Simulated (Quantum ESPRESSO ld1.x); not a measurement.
Species: Am II. Configuration: [Rn] 5f7 7p1 (not the ground configuration). All-electron calculation, Dirac Kohn-Sham, PBEsol, spin-unpolarised, spherical densities, point nucleus; open shells fill j = l - 1/2 first. Program: ld1.x of Quantum ESPRESSO 7.5.

Radial electron density D(r) = 4 pi r^2 rho(r):

```
   r/bohr * D(r) (the largest magnitude, 185, reaches the edge; | marks zero)
0.0005283 |   *
0.0006249 |    *
0.0007334 |     *
0.0008675 |      *
 0.001018 |       *
 0.001204 |         *
 0.001413 |            *
 0.001672 |              *
 0.001962 |                 *
 0.002321 |                     *
 0.002723 |                        *
 0.003222 |                            *
 0.003781 |                                *
 0.004472 |                                    *
  0.00529 |                                       *
 0.006208 |                                          *
 0.007344 |                                           *
 0.008618 |                                            *
  0.01019 |                                           *
  0.01196 |                                         *
  0.01415 |                                       *
  0.01661 |                                      *
  0.01965 |                                       *
  0.02305 |                                         *
  0.02727 |                                              *
    0.032 |                                                   *
  0.03786 |                                                      *
  0.04479 |                                                     *
  0.05256 |                                                  *
  0.06217 |                                             *
  0.07296 |                                            *
   0.0863 |                                               *
   0.1013 |                                                    *
   0.1198 |                                                     *
   0.1406 |                                               *
   0.1663 |                                     *
   0.1952 |                                 *
   0.2309 |                                   *
   0.2731 |                                       *
   0.3205 |                                   *
   0.3791 |                          *
   0.4449 |                 *
   0.5263 |             *
   0.6176 |            *
   0.7306 |           *
   0.8574 |        *
    1.014 |      *
     1.19 |    *
    1.408 |   *
    1.652 |  *
    1.954 | *
    2.312 |*
    2.713 *
     3.21 *
    3.766 *
    4.455 *
    5.228 *
    6.185 *
    7.258 *
    8.586 *
    10.08 *
    11.92 *
```

D(r) has 4 maxima, at r = 0.00828, 0.0400, 0.112, 0.278 bohr, and minima at 0.0173, 0.0707, 0.198 bohr, inside which lie 2.09, 10.85, 30.18 electrons.

Time and hardware: the calculation behind this took 1.1 s of wall time on one thread (processor not recorded).
